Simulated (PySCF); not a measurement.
# Deuteron quadrupole couplings in `C=CP(C)(C)(C)C(F)(F)F`

Species: C6H12F3P.
Numbering: `[CH2:1]=[CH:2][P:3]([CH3:4])([CH3:5])([CH3:6])[C:7]([F:8])([F:9])[F:10]` (hydrogens: H11, H12 on C1; H13 on C2; H14, H15, H16 on C4; H17, H18, H19 on C5; H20, H21, H22 on C6)

Structure used (GFN2-xTB), in Å, numbered top down from 1:
```
atom  x, y, z in Å
C1     2.3076    0.7482   -0.7733
C2     1.4980    0.5535    0.2535
P3    -0.1500   -0.2014    0.0838
C4     0.5177   -1.9115   -0.4036
C5    -1.1411    0.0492   -1.4407
C6    -0.9778   -0.8261    1.5968
C7    -0.7977    1.7176    0.6193
F8    -0.3767    2.6875   -0.2322
F9    -2.1521    1.8521    0.6678
F10   -0.3664    2.1072    1.8480
H11    3.2517    1.2566   -0.6630
H12    2.0608    0.4079   -1.7655
H13    1.7365    0.9227    1.2433
H14    1.1842   -2.2909    0.3704
H15    1.0878   -1.8471   -1.3288
H16   -0.2854   -2.6327   -0.5497
H17   -0.7498    0.9242   -1.9595
H18   -2.1729    0.2519   -1.1559
H19   -1.0972   -0.8210   -2.0903
H20   -1.5487   -0.0627    2.1180
H21   -1.6343   -1.6447    1.3049
H22   -0.2047   -1.2210    2.2558
```

Level: PBE0/pcSseg-1 (PySCF, non-relativistic); Q(2H) = 0.00286 b; rigid geometry, the same for H and D, with no vibrational averaging.

Task: Rank these positions by the coupling χzz of a deuteron there, largest first.
A. H16 (methyl hydrogen)
B. H21 (methyl hydrogen)
C. H11 (vinylic hydrogen)

Result: C (224 kHz), A (214 kHz), B (210 kHz).

Task: What are Vzz, η and χzz (234.96 MHz × Q × Vzz) at all hydrogens?

Result: 
| atom | bonded to | bond length (Å) | Vzz (au) | η | χzz (kHz) |
| --- | --- | --- | --- | --- | --- |
| H11 | C1 | 1.078 | 0.3338 | 0.04 | 224 |
| H12 | C1 | 1.078 | 0.3335 | 0.06 | 224 |
| H13 | C2 | 1.083 | 0.3212 | 0.06 | 216 |
| H14 | C4 | 1.090 | 0.3172 | 0.00 | 213 |
| H15 | C4 | 1.089 | 0.3197 | 0.00 | 215 |
| H16 | C4 | 1.089 | 0.3188 | 0.01 | 214 |
| H17 | C5 | 1.090 | 0.3076 | 0.02 | 207 |
| H18 | C5 | 1.089 | 0.3083 | 0.02 | 207 |
| H19 | C5 | 1.087 | 0.3159 | 0.01 | 212 |
| H20 | C6 | 1.086 | 0.3100 | 0.04 | 208 |
| H21 | C6 | 1.089 | 0.3126 | 0.03 | 210 |
| H22 | C6 | 1.090 | 0.3114 | 0.02 | 209 |

Task: How does χzz go with the bond length over the 12 C–H bonds?

Result: A straight-line fit has a slope of -11.4 kHz for each 0.01 Å, with a correlation coefficient of -0.88, over lengths from 1.078 to 1.090 Å. The longer bonds have the smaller couplings here.

Task: Give the 2H NMR doublet splittings at H15 for a magnetic field along the z, y and x axes of the gradient: 3χ/2, 3χ(1 + η)/4, 3χ(1 − η)/4.

Result: With |χ| = 214.8 kHz and η = 0.002: 322, 162 and 161 kHz, to first order and without motion.

Geometry: GFN2-xTB; no solvent, vibrations or thermal averaging. GFN2-xTB frequencies show an imaginary mode (62i cm⁻¹), so this geometry is no minimum at that level. GFN2-xTB bond lengths can be off by several hundredths of an ångström, more for odd bonds, and the gradients follow them. A larger basis could move these couplings by a tenth or more.

Time and hardware: the PBE0/pcSseg-1 NMR shielding run behind this (22 atoms in its input) took 66 s (wall time) on one thread (processor not recorded).
